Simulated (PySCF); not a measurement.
**Telling isomers of CH₉ClO₂Si₃ apart by NMR**

All values are calculated (PySCF 2.14.0 with density-fitted response routines): NMR shieldings at PBE0/pcSseg-1/GIAO, geometry from GFN2-xTB. Non-relativistic, in vacuum, one conformer, equivalent nuclei averaged.

Chemical shifts δ = σref − σ; 1H and 13C vs TMS, all at this level. Where no couplings were computed, multiplicities follow the n + 1 count of equivalent neighbours, and m marks all less simple cases (inequivalent or close neighbours, rings, F or P nearby). Shifts are as computed. Against solution values, carbons near 30 ppm lie about +3 ppm off and those near 130 ppm about +5 ppm; carbons on Cl a further +6 ppm. Of 1211 compounds with measured shifts, 218 miss one by over three times the rms of a fit or turn the order of signals round; such compounds aren't used in these exercises. Carbons bonded to Cl come out too deshielded.

(1) Tabulate the signals of `CO[Si@]([SiH3])(Cl)O[SiH3]`, `[SiH3]CO[SiH2]O[SiH2]Cl`, `[SiH3]O[SiH2]O[SiH2]CCl`, `C[Si@@H](O[SiH3])O[SiH2]Cl` and their relative energies.

(2) What is the quickest way to tell [SiH3]O[SiH2]O[SiH2]CCl from C[Si@@H](O[SiH3])O[SiH2]Cl?

(3) What is the quickest way to tell CO[Si@]([SiH3])(Cl)O[SiH3] from [SiH3]O[SiH2]O[SiH2]CCl?

(4) What is the quickest way to tell [SiH3]CO[SiH2]O[SiH2]Cl from [SiH3]O[SiH2]O[SiH2]CCl?

## Answers

(1) 
| SMILES | carbon types | δC | δH | E rel. (kcal/mol) |
| --- | --- | --- | --- | --- |
| CO[Si@]([SiH3])(Cl)O[SiH3] | 1×CH3 | 51.2 | 5.14 (s, 3H), 3.83 (s, 3H), 3.33 (s, 3H) | 41.4 |
| [SiH3]CO[SiH2]O[SiH2]Cl | 1×CH2 | 49.8 | 5.47 (s, 2H), 4.97 (s, 2H), 4.00 (m, 3H), 3.93 (m, 2H) | 49.7 |
| [SiH3]O[SiH2]O[SiH2]CCl | 1×CH2 | 31.3 | 5.24 (s, 3H), 5.02 (t, 2H), 4.89 (s, 2H), 3.27 (t, 2H) | 44.1 |
| C[Si@@H](O[SiH3])O[SiH2]Cl | 1×CH3 | 2.6 | 5.61 (d, 1H), 5.43 (d, 1H), 5.24 (s, 3H), 4.96 (q, 1H), 0.28 (d, 3H) | 0.0 |

Energies are electronic energies at PBE0/pcSseg-1 on these geometries, without zero-point or thermal terms, each for the one conformer computed, which needn't be the lowest.

(2) Both give the same number of carbon signals, but DEPT or the intensities differ. The first has an sp3 CH2 bonded to Cl and Si at 31.3 ppm, the second a methyl carbon bonded to Si (CH3) at 2.6 ppm.

(3) Both give the same number of carbon signals, but DEPT or the intensities differ. The first has a methyl carbon bonded to O (CH3) at 51.2 ppm, the second an sp3 CH2 bonded to Cl and Si at 31.3 ppm.

(4) Both give the same number of carbon signals, with the same numbers of each carbon type, so the positions decide. The first has an sp3 CH2 bonded to O and Si at 49.8 ppm, the second an sp3 CH2 bonded to Cl and Si at 31.3 ppm.

Cost: 4 timed runs behind this (PBE0/pcSseg-1 NMR shielding; inputs of 16 atoms) needed 57 to 60 s of wall time each, on one thread of Arm Neoverse N1 or Intel Xeon Platinum 8259CL. The hosts were shared with other jobs.
